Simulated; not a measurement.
All-electron atom: Cn in [Rn] 5f14 6d10 7s2 (a chosen configuration; the ground configuration is not known).

Calculated with a radial shooting solver on a logarithmic mesh with Libxc functionals: scalar-relativistic Kohn-Sham, PBE, spin-unpolarised, spherical densities, point nucleus; hard spherical wall at 7 bohr.

Energy parts (Ry):
total: -94140.2864
kinetic: 127149.9985
electron-nucleus: -253380.5282
Hartree: 33460.3279
exchange-correlation: -1370.0846

Orbitals (lengths in bohr, moments of r in powers of bohr; r(90%) holds 90 % of the orbital's charge):
| orbital | occ. | eigenvalue (Ry) | <r^4> | <r^2> | r(90%) |
|---|---|---|---|---|---|
| 1s | 2 | -14243.95 | 6.052e-08 | 0.0001383 | 0.0186 |
| 2s | 2 | -2900.756 | 7.372e-06 | 0.002015 | 0.0648 |
| 2p | 6 | -2159.290 | 9.218e-06 | 0.002131 | 0.0685 |
| 3s | 2 | -776.3118 | 0.0002642 | 0.01317 | 0.158 |
| 3p | 6 | -579.0164 | 0.0004018 | 0.01601 | 0.176 |
| 3d | 10 | -463.1924 | 0.0003248 | 0.01369 | 0.167 |
| 4s | 2 | -221.2494 | 0.004945 | 0.05892 | 0.327 |
| 4p | 6 | -157.6286 | 0.008213 | 0.07544 | 0.371 |
| 4d | 10 | -113.5643 | 0.01001 | 0.08142 | 0.392 |
| 4f | 14 | -72.64980 | 0.009103 | 0.07363 | 0.384 |
| 5s | 2 | -57.05566 | 0.07168 | 0.2275 | 0.634 |
| 5p | 6 | -35.97191 | 0.1340 | 0.3089 | 0.742 |
| 5d | 10 | -19.95191 | 0.2304 | 0.3970 | 0.852 |
| 6s | 2 | -10.08985 | 1.259 | 0.9477 | 1.30 |
| 5f | 14 | -5.30905 | 0.5754 | 0.5857 | 1.07 |
| 6p | 6 | -4.47553 | 3.400 | 1.526 | 1.67 |
| 7s | 2 | -0.68626 | 67.93 | 6.647 | 3.57 |
| 6d | 10 | -0.58089 | 23.51 | 3.598 | 2.69 |
| 7p | 0 | 0.00724 | 260.6 | 13.93 | 5.06 |
| 7d | 0 | 0.49516 | 506.5 | 20.48 | 5.72 |
| 6f | 0 | 0.72251 | 504.3 | 20.59 | 5.74 |

The highest occupied level is 6d at -7.903 eV. Summed over all electrons, <r^2> = 77.50 bohr^2, which gives a Langevin (diamagnetic) susceptibility term of -61.4 x 10^-6 cm^3/mol.

Time and hardware: the calculation behind this needed 0.3 s on one thread (processor not recorded).
